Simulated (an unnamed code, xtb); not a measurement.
One start, two levels: [Mo(O)F3]+ (intended: SMILES [O]=[Mo+]([F])([F])[F]), every atom displaced at random, sigma 0.10 A.

```xyz
5

Mo     0.0359     0.0080     0.0114
O     -0.9484     0.1404    -1.3683
F      1.0555     1.2601    -0.0974
F      0.8985    -1.5046     0.1863
F     -1.0415     0.0960     1.2681
```
Charge +1, spin multiplicity 1.

With GFN2-xTB as run in xtb the first stationary point (minimum) lies 37.99 kJ/mol below the start; the intended bonds are there; point group C3v.

### Question
What does PBE0/def2-TZVP with def2 ECPs, restricted as run in the unnamed code give from the same start?

### Answer
The same connectivity: the first stationary point (minimum) lies 111.7 kJ/mol below the start; the intended bonds are there; point group C3v.
Distances (Å): Mo1–O2 1.620, Mo1–F3 1.769, Mo1–F4 1.769, Mo1–F5 1.769; angles (°): O2–Mo1–F3 106.5, O2–Mo1–F4 106.5, O2–Mo1–F5 106.5, F3–Mo1–F4 112.2, F3–Mo1–F5 112.2, F4–Mo1–F5 112.2.  Bonds are judged by distance (1.2 times the sum of covalent radii, 1.32 for bridging hydrogen, 1.5 where pieces are held stiffly; atoms across a flat four-ring of two O, N, S or halogen bridges, and doubly bridged s-block atoms, are not joined).
